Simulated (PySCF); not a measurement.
PySCF input (TPSSh/def2-TZVPD):

```python
from pyscf import gto, scf, dft

mol = gto.M(
    atom='''
    Sb    0.06926109   -0.44654854    0.01206463
    I    -2.80034917   -1.40392318    0.00871893
    I    -0.36021384    2.32241440   -0.06274586
    I     3.09391554   -0.48879357    0.04241756
    ''',
    basis='def2-tzvpd',
    ecp='def2-tzvp',
    charge=-1,
    spin=1,
    verbose=4,
)

mf = dft.UKS(mol, xc='tpssh').density_fit(auxbasis='def2-universal-jkfit')
mf.grids.level = 3
mf.conv_tol = 1e-9
mf.max_cycle = 100
mf.max_memory = 1500
mf.kernel()
if not mf.converged:
    mf = mf.newton()
    mf.kernel(mf.make_rdm1())
for _ in range(2):
    mo, _, stable, _ = mf.stability(return_status=True)
    if stable:
        break
    mf.kernel(mf.make_rdm1(mo, mf.mo_occ))
mf.analyze()
```

End of the output:

```
Extra cycle  E= -1133.24793176841  delta_E= 3.8e-10  |g|= 3.13e-05  |ddm|= 8.36e-05
converged SCF energy = -1133.24793176841  <S^2> = 0.75432284  2S+1 = 2.0043182
uhf_internal: lowest eigs of H = [0.12487364 0.13702702 0.16755372]
<class 'pyscf.df.df_jk.DFUKS'> wavefunction is stable in the internal stability analysis
**** SCF Summaries ****
Total Energy =                       -1133.247931768410581
Nuclear Repulsion Energy =             513.651799920332564
One-electron Energy =                -3014.958749563495076
Two-electron Energy =                 1368.059017874752044
Two-electron Coulomb Energy =         1453.953867326703858
DFT Exchange-Correlation Energy =      -85.894849451951757
HOMO-LUMO gap [eV] =                     1.690860173469014
**** MO energy ****
                             alpha | beta                alpha | beta
MO #1   energy= -6.62824517980369  | -6.62806449006256  occ= 1 | 1
MO #2   energy= -6.59479329562006  | -6.5946166462712   occ= 1 | 1
MO #3   energy= -6.59477638506578  | -6.59459972248479  occ= 1 | 1
MO #4   energy= -5.54451410867684  | -5.54249609127693  occ= 1 | 1
MO #5   energy= -4.66262213294013  | -4.66267137270071  occ= 1 | 1
MO #6   energy= -4.65582308928983  | -4.65530784066172  occ= 1 | 1
MO #7   energy= -4.65503316409608  | -4.65497459280632  occ= 1 | 1
MO #8   energy= -4.62680151313218  | -4.62681249032395  occ= 1 | 1
MO #9   energy= -4.62678592856542  | -4.62679689244235  occ= 1 | 1
MO #10  energy= -4.62336256861791  | -4.62289077774304  occ= 1 | 1
MO #11  energy= -4.62334433060908  | -4.62287767443157  occ= 1 | 1
MO #12  energy= -4.62292873260873  | -4.62287252699268  occ= 1 | 1
MO #13  energy= -4.62291302266053  | -4.62286194436766  occ= 1 | 1
MO #14  energy= -3.78476798809401  | -3.78420870558492  occ= 1 | 1
MO #15  energy= -3.78442946574521  | -3.78381366150079  occ= 1 | 1
MO #16  energy= -3.7803930467986   | -3.77559586641556  occ= 1 | 1
MO #17  energy= -1.73600004309082  | -1.73596482539569  occ= 1 | 1
MO #18  energy= -1.7339982348391   | -1.73366964165713  occ= 1 | 1
MO #19  energy= -1.73333856381608  | -1.7334036215405   occ= 1 | 1
MO #20  energy= -1.72757402791186  | -1.72714302909891  occ= 1 | 1
MO #21  energy= -1.7275577418038   | -1.72714109942135  occ= 1 | 1
MO #22  energy= -1.70038089356537  | -1.70030451298516  occ= 1 | 1
MO #23  energy= -1.70037564712804  | -1.70029885546391  occ= 1 | 1
MO #24  energy= -1.69938320180228  | -1.69906266844078  occ= 1 | 1
MO #25  energy= -1.69935120183232  | -1.69904694992026  occ= 1 | 1
MO #26  energy= -1.69901565005127  | -1.69903297195054  occ= 1 | 1
MO #27  energy= -1.69900171998281  | -1.69903064112888  occ= 1 | 1
MO #28  energy= -1.6960715985467   | -1.69569347812135  occ= 1 | 1
MO #29  energy= -1.69606848968057  | -1.6956807707355   occ= 1 | 1
MO #30  energy= -1.69606293934529  | -1.69567507432263  occ= 1 | 1
MO #31  energy= -1.69604933662344  | -1.69567204117398  occ= 1 | 1
MO #32  energy= -1.16495269524212  | -1.16428526194472  occ= 1 | 1
MO #33  energy= -1.16448092818399  | -1.16379541803084  occ= 1 | 1
MO #34  energy= -1.16150435642569  | -1.156677499187    occ= 1 | 1
MO #35  energy= -1.16089256981187  | -1.15610303862102  occ= 1 | 1
MO #36  energy= -1.16008786370741  | -1.15397291815872  occ= 1 | 1
MO #37  energy= -0.543806855149673 | -0.541186795766105 occ= 1 | 1
MO #38  energy= -0.505942914763138 | -0.503765697834538 occ= 1 | 1
MO #39  energy= -0.502641496928461 | -0.50126096221413  occ= 1 | 1
MO #40  energy= -0.393441919267081 | -0.370788335046845 occ= 1 | 1
MO #41  energy= -0.187825502674071 | -0.184365310888964 occ= 1 | 1
MO #42  energy= -0.181965378412723 | -0.17875680231775  occ= 1 | 1
MO #43  energy= -0.155696772992861 | -0.143406970000973 occ= 1 | 1
MO #44  energy= -0.134261535365366 | -0.133760326431204 occ= 1 | 1
MO #45  energy= -0.121249405443563 | -0.113254972045236 occ= 1 | 1
MO #46  energy= -0.113406621025592 | -0.110789682283776 occ= 1 | 1
MO #47  energy= -0.111162055965084 | -0.109045682807183 occ= 1 | 1
MO #48  energy= -0.107498354722237 | -0.107042478783878 occ= 1 | 1
MO #49  energy= -0.0930848151182735 | -0.0898521677193616 occ= 1 | 1
MO #50  energy= -0.0682721111990912 | -0.00613414541424451 occ= 1 | 0
MO #51  energy= 0.0268287338848285 | 0.0350867227996767 occ= 0 | 0
MO #52  energy= 0.0516710306017369 | 0.0592138770995776 occ= 0 | 0
MO #53  energy= 0.097892014343986  | 0.0983233257868972 occ= 0 | 0
MO #54  energy= 0.101684542166521  | 0.102332626989202  occ= 0 | 0
MO #55  energy= 0.105916067665508  | 0.10607909474998   occ= 0 | 0
MO #56  energy= 0.114063740951588  | 0.11566412612804   occ= 0 | 0
MO #57  energy= 0.117491963758334  | 0.119195263148581  occ= 0 | 0
MO #58  energy= 0.12627821093751   | 0.126667600249584  occ= 0 | 0
MO #59  energy= 0.12692839273175   | 0.127182146944939  occ= 0 | 0
MO #60  energy= 0.127599382172245  | 0.12886061399881   occ= 0 | 0
MO #61  energy= 0.12811267118764   | 0.132214590233372  occ= 0 | 0
MO #62  energy= 0.140065523772563  | 0.140403592712992  occ= 0 | 0
MO #63  energy= 0.179119321777025  | 0.183440738352567  occ= 0 | 0
MO #64  energy= 0.180432048517272  | 0.186325192252336  occ= 0 | 0
MO #65  energy= 0.182170855087734  | 0.186582756225756  occ= 0 | 0
MO #66  energy= 0.186860460654531  | 0.187245800437539  occ= 0 | 0
MO #67  energy= 0.190068306699769  | 0.192373346392952  occ= 0 | 0
MO #68  energy= 0.207707917396122  | 0.209103723063628  occ= 0 | 0
MO #69  energy= 0.211020228298947  | 0.21503850009081   occ= 0 | 0
MO #70  energy= 0.21524599063053   | 0.216790729805432  occ= 0 | 0
MO #71  energy= 0.219462845814025  | 0.220232814579876  occ= 0 | 0
MO #72  energy= 0.227152121164446  | 0.228857835129842  occ= 0 | 0
MO #73  energy= 0.228586507396237  | 0.231109237597217  occ= 0 | 0
MO #74  energy= 0.232147529445209  | 0.238977092974758  occ= 0 | 0
MO #75  energy= 0.247442487076095  | 0.249281511573455  occ= 0 | 0
MO #76  energy= 0.248525599634817  | 0.250344435980364  occ= 0 | 0
MO #77  energy= 0.25201464645011   | 0.254629217890363  occ= 0 | 0
MO #78  energy= 0.252861214554251  | 0.25689609360791   occ= 0 | 0
MO #79  energy= 0.276214163604424  | 0.277458560415205  occ= 0 | 0
MO #80  energy= 0.276908538597793  | 0.28077823232009   occ= 0 | 0
MO #81  energy= 0.279937395092075  | 0.282265445153699  occ= 0 | 0
MO #82  energy= 0.281397546946655  | 0.282631259571458  occ= 0 | 0
MO #83  energy= 0.291297944966375  | 0.295727096945177  occ= 0 | 0
MO #84  energy= 0.30203293270908   | 0.302985063986585  occ= 0 | 0
MO #85  energy= 0.306245014579531  | 0.316522710957444  occ= 0 | 0
MO #86  energy= 0.339031840236879  | 0.341278072520108  occ= 0 | 0
MO #87  energy= 0.361921750079786  | 0.364922425570882  occ= 0 | 0
MO #88  energy= 0.375114068810055  | 0.378941120388999  occ= 0 | 0
MO #89  energy= 0.386374544980265  | 0.393831279204432  occ= 0 | 0
MO #90  energy= 0.390938482836927  | 0.396359494664228  occ= 0 | 0
MO #91  energy= 0.394298338106693  | 0.398243103210506  occ= 0 | 0
MO #92  energy= 0.394845865307612  | 0.406755041835464  occ= 0 | 0
MO #93  energy= 0.398171758155056  | 0.411906145284095  occ= 0 | 0
MO #94  energy= 0.409623585738977  | 0.414027786434855  occ= 0 | 0
MO #95  energy= 0.422673226838769  | 0.424347339720034  occ= 0 | 0
MO #96  energy= 0.439187308483811  | 0.443829596999671  occ= 0 | 0
MO #97  energy= 0.449840416389953  | 0.452680860650202  occ= 0 | 0
MO #98  energy= 0.465881868096407  | 0.466727367850863  occ= 0 | 0
MO #99  energy= 0.471340460719566  | 0.473545149439328  occ= 0 | 0
MO #100 energy= 0.476676508834819  | 0.478998628166575  occ= 0 | 0
MO #101 energy= 0.482879988699387  | 0.486953275016458  occ= 0 | 0
MO #102 energy= 0.488214787817079  | 0.48974019551743   occ= 0 | 0
MO #103 energy= 0.489345250749815  | 0.490562481517554  occ= 0 | 0
MO #104 energy= 0.489390608186746  | 0.49156234355792   occ= 0 | 0
[...]
```
